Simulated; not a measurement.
`C[Si]C(C)C` → `CC/C=C/[SiH3]`  (isomerisation)

Isolated molecules relaxed with PBE0-D4/def2-TZVP; ΔE leaves out vibrations. CBS: MP2 limit from def2 TZ/QZ plus the TZ coupled-cluster correction, frozen cores. DFT in def2-TZVPP. Each species was taken in one conformer, which may not be the lowest.

CCSD(T)/CBS gives -70.5 kJ/mol.

Another level gave -105.7 kJ/mol. Which?
A. ωB97M-V/def2-TZVPP
B. HF/def2-TZVPP
C. CCSD(T)/def2-TZVPP
D. SCS-MP2/def2-TZVPP

B. HF/def2-TZVPP -105.7, ωB97M-V -61.5, CCSD(T)/def2-TZVPP -70.1, SCS-MP2/def2-TZVPP -80.6 kJ/mol.

Largest T1 diagnostic among the species: 0.011.

The D4 term adds +8.9 kJ/mol with B3LYP and +4.6 kJ/mol with PBE0; it sums over pairs of atoms, weighted by their polarisabilities, and B3LYP, whose exchange is more repulsive, gets the larger term. In def2-TZVPP, CCSD(T) changes the Hartree–Fock value by +35.6 kJ/mol (the triples alone add +0.8 kJ/mol) and MP2 changes it by +33.0 kJ/mol.

CCSD(T)/CBS has its own doubt, a few kJ/mol and more with outer-core shells, so smaller differences from it don't rank the levels.

B3LYP here is the variant with VWN-RPA as its local correlation; programs differ in this.

Wall times of runs on species here (15 atoms): PBE0-D4/def2-TZVPP single point (2 runs), 4 to 4.5 s each; wB97M-V/def2-TZVPP single point (2 runs), 16 to 17 s each; PBE0-D4/def2-TZVP relaxation (2 runs), 41 to 46 s each; CCSD(T)/def2-TZVPP single point (2 runs), 18 to 20 min each. They ran on 4 threads of Arm Neoverse V1. The hosts were shared, and the program was a development build.
